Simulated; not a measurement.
# Molecular dynamics of H$_{9}$NO$_{2}$Si

Input:

```yaml
crystal:
  periodic: [false, false, false]
  atoms:
    - { symbol: Si, position_ang: [-1.2732, -0.1232, -0.8287] }
    - { symbol: H, position_ang: [-0.1907, -1.0344, 0.403] }
    - { symbol: H, position_ang: [-1.8639, 0.8201, -1.7941] }
    - { symbol: H, position_ang: [-2.3043, -0.2996, 0.1939] }
    - { symbol: O, position_ang: [-0.8511, -1.194, -1.9733] }
    - { symbol: H, position_ang: [0.933, 0.9216, 0.5002] }
    - { symbol: O, position_ang: [0.0583, 1.3712, -0.3173] }
    - { symbol: H, position_ang: [0.6176, -0.7881, 0.9065] }
    - { symbol: "N", position_ang: [1.5766, 0.0658, 1.3018] }
    - { symbol: H, position_ang: [-0.3589, -1.9896, -1.779] }
    - { symbol: H, position_ang: [-0.4278, 2.0647, 0.1223] }
    - { symbol: H, position_ang: [2.5119, -0.1415, 0.9882] }
    - { symbol: H, position_ang: [1.5727, 0.3267, 2.2766] }
magnetization:
  spin_polarized: true
basis:
  gaussian: { orbitals: STO-3G }
hamiltonian:
  xc: blyp
  dispersion: d4
md:
  timestep: 0.5
  n_steps: 150
  ensemble: nve
  temperature: 100.0
  initial_velocities: maxwell_boltzmann
  seed: 965851
```

Launched with:

```bash
$ dft run input.yaml --threads 1 --pin off --max-ram 2048MiB --backend cpu --events-out ev --progress --plain --runs-dir out
```

It starts from a rough guess of a transition structure, not a stationary point.

Output, in part (step lines, the closing report, with atoms numbered from 0):

```
md step     0: t =     0.00 fs  T =   100.0 K  F+E_penalty+E_count = -13433.26319178 eV  E_kin = 0.142186 eV  conserved = -13433.12100578 eV  (24 SCF iters)
[... lines left out ...]
Total energy: -13434.48864518 eV, -493.7083514870 hartree
Atom 0 at    -1.465146     0.165166    -0.911786 Å, force    -1.642150     0.452837     0.445892 eV/Å
Atom 1 at     1.924498    -4.415795     1.494305 Å, force    -0.065569     0.878232     0.061009 eV/Å
Atom 2 at    -2.496363     0.598019    -1.856881 Å, force    -0.043310    -0.135047     0.012875 eV/Å
Atom 3 at    -2.107351     0.062364     0.426346 Å, force     0.016935    -0.396856    -0.286370 eV/Å
Atom 4 at    -0.588507    -1.022341    -1.673703 Å, force    -0.703469    -1.808153    -1.509979 eV/Å
Atom 5 at     1.211564     0.592586     0.783606 Å, force    -0.787019     1.162813    -1.771432 eV/Å
Atom 6 at    -0.171722     1.227549    -0.704396 Å, force     0.523132     2.322947     1.414840 eV/Å
Atom 7 at     1.867430    -3.665065     1.545900 Å, force     0.062324    -0.859892    -0.062716 eV/Å
Atom 8 at     1.649846    -0.153824     1.366107 Å, force     1.620113    -0.599657     1.383631 eV/Å
Atom 9 at     0.262679    -1.049126    -1.140535 Å, force     1.271741    -0.239787     0.791019 eV/Å
Atom 10 at    -0.646401     1.958501    -0.095320 Å, force     0.897302    -0.243927    -0.476387 eV/Å
Atom 11 at     2.739008    -0.000668     1.146287 Å, force    -1.643153     0.059172     0.421929 eV/Å
Atom 12 at     1.547741     0.371922     2.324018 Å, force     0.493125    -0.592680    -0.424311 eV/Å
Dipole moment:    -0.018863     0.455845     0.260072 e Å
```

The steps, from the saved trajectory:

```json
{"time (fs)": "0.0", "T (K)": "100", "potential energy less start (eV)": "0.000", "conserved less start (meV/atom)": "0.00"}
{"time (fs)": "2.5", "T (K)": "410", "potential energy less start (eV)": "-0.451", "conserved less start (meV/atom)": "-0.81"}
{"time (fs)": "5.0", "T (K)": "289", "potential energy less start (eV)": "-0.271", "conserved less start (meV/atom)": "-0.18"}
{"time (fs)": "7.5", "T (K)": "717", "potential energy less start (eV)": "-0.890", "conserved less start (meV/atom)": "-0.94"}
{"time (fs)": "10.0", "T (K)": "533", "potential energy less start (eV)": "-0.617", "conserved less start (meV/atom)": "-0.18"}
{"time (fs)": "12.5", "T (K)": "685", "potential energy less start (eV)": "-0.840", "conserved less start (meV/atom)": "-0.67"}
{"time (fs)": "15.0", "T (K)": "513", "potential energy less start (eV)": "-0.590", "conserved less start (meV/atom)": "-0.26"}
{"time (fs)": "17.5", "T (K)": "744", "potential energy less start (eV)": "-0.926", "conserved less start (meV/atom)": "-0.82"}
{"time (fs)": "20.0", "T (K)": "746", "potential energy less start (eV)": "-0.924", "conserved less start (meV/atom)": "-0.44"}
{"time (fs)": "22.5", "T (K)": "834", "potential energy less start (eV)": "-1.050", "conserved less start (meV/atom)": "-0.50"}
{"time (fs)": "25.0", "T (K)": "804", "potential energy less start (eV)": "-1.006", "conserved less start (meV/atom)": "-0.43"}
{"time (fs)": "27.5", "T (K)": "922", "potential energy less start (eV)": "-1.178", "conserved less start (meV/atom)": "-0.74"}
{"time (fs)": "30.0", "T (K)": "1038", "potential energy less start (eV)": "-1.344", "conserved less start (meV/atom)": "-0.79"}
{"time (fs)": "32.5", "T (K)": "1020", "potential energy less start (eV)": "-1.312", "conserved less start (meV/atom)": "-0.34"}
{"time (fs)": "35.0", "T (K)": "1147", "potential energy less start (eV)": "-1.496", "conserved less start (meV/atom)": "-0.60"}
{"time (fs)": "37.5", "T (K)": "1032", "potential energy less start (eV)": "-1.331", "conserved less start (meV/atom)": "-0.48"}
{"time (fs)": "40.0", "T (K)": "1112", "potential energy less start (eV)": "-1.451", "conserved less start (meV/atom)": "-0.91"}
{"time (fs)": "42.5", "T (K)": "914", "potential energy less start (eV)": "-1.160", "conserved less start (meV/atom)": "-0.20"}
{"time (fs)": "45.0", "T (K)": "1182", "potential energy less start (eV)": "-1.548", "conserved less start (meV/atom)": "-0.73"}
{"time (fs)": "47.5", "T (K)": "1071", "potential energy less start (eV)": "-1.385", "conserved less start (meV/atom)": "-0.35"}
{"time (fs)": "50.0", "T (K)": "1192", "potential energy less start (eV)": "-1.564", "conserved less start (meV/atom)": "-0.88"}
{"time (fs)": "52.5", "T (K)": "879", "potential energy less start (eV)": "-1.111", "conserved less start (meV/atom)": "-0.24"}
{"time (fs)": "55.0", "T (K)": "979", "potential energy less start (eV)": "-1.258", "conserved less start (meV/atom)": "-0.66"}
{"time (fs)": "57.5", "T (K)": "834", "potential energy less start (eV)": "-1.049", "conserved less start (meV/atom)": "-0.36"}
{"time (fs)": "60.0", "T (K)": "928", "potential energy less start (eV)": "-1.187", "conserved less start (meV/atom)": "-0.79"}
{"time (fs)": "62.5", "T (K)": "740", "potential energy less start (eV)": "-0.913", "conserved less start (meV/atom)": "-0.29"}
{"time (fs)": "65.0", "T (K)": "921", "potential energy less start (eV)": "-1.176", "conserved less start (meV/atom)": "-0.70"}
{"time (fs)": "67.5", "T (K)": "794", "potential energy less start (eV)": "-0.990", "conserved less start (meV/atom)": "-0.27"}
{"time (fs)": "70.0", "T (K)": "953", "potential energy less start (eV)": "-1.223", "conserved less start (meV/atom)": "-0.78"}
{"time (fs)": "72.5", "T (K)": "774", "potential energy less start (eV)": "-0.962", "conserved less start (meV/atom)": "-0.27"}
{"time (fs)": "75.0", "T (K)": "955", "potential energy less start (eV)": "-1.225", "conserved less start (meV/atom)": "-0.76"}
```

The run went to its last step. The conserved energy stayed within 1.1 meV per atom of its start (net change -0.76 meV per atom), so the integration is sound. The system heated up, since it started high on the potential surface and ran downhill. A run of 0.075 ps of so small a system gives no equilibrium averages. The orbitals stay closed-shell, which can raise the energy where a bond breaks towards radicals; this wasn't checked here. Limits of this set-up: minimal basis.

The step under study would form Si1–O7, H6–N9, H2–H8 and break Si1–H2, H6–O7, H8–N9. These pairs go: Si1–O7 2.07 → 1.69 Å, H6–N9 1.34 → 1.04 Å, H2–H8 0.98 → 0.75 Å, Si1–H2 1.88 → 6.19 Å, H6–O7 1.28 → 2.13 Å, H8–N9 1.34 → 3.52 Å. In the last frame they stand as after the step (other bonds may differ from the relaxed reactants and products). It ends as H2 + H3N + H4O2Si. Pairs count as bonded within 1.25 times the sum of covalent radii (0.12 Å more for H–H).

Last frame:

```xyz
13
Properties=species:S:1:pos:R:3
Si -1.465 0.165 -0.912
H 1.925 -4.416 1.494
H -2.496 0.598 -1.857
H -2.107 0.062 0.426
O -0.589 -1.022 -1.674
H 1.212 0.593 0.784
O -0.172 1.228 -0.704
H 1.867 -3.665 1.546
N 1.650 -0.154 1.366
H 0.263 -1.049 -1.141
H -0.646 1.958 -0.095
H 2.739 -0.001 1.146
H 1.548 0.372 2.324
```

Time of the run: 3.4 min on 1 thread of AMD EPYC 9R45 96-Core Processor (Zen 5) (shared host), peak memory 0.14 GiB.
